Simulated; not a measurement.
A geometry relaxed with B3LYP-D3(BJ)/def2-TZVP, charge 0, multiplicity 1:

```xyz
7

B      1.9258    -0.3434     0.2564
B      0.4278    -0.0869     0.2010
C     -1.0679     0.1821     0.2272
H      3.0791    -0.5412     0.3004
H     -1.3880     1.0755    -0.3142
H     -1.2800     0.3811     1.2919
H     -1.6969    -0.6671    -0.0500
```

### Question
Write the SMILES and the bond lengths and angles.

### Answer
`B=BC`
Bonds (Å): B1–B2 1.521, B1–H4 1.171, B2–C3 1.520, C3–H5 1.093, C3–H6 1.104, C3–H7 1.093. Angles (°): B2–B1–H4 179.9, B1–B2–C3 176.9, B2–C3–H5 115.1, B2–C3–H6 103.8, B2–C3–H7 115.1, H5–C3–H6 105.9, H5–C3–H7 109.9, H6–C3–H7 105.9.
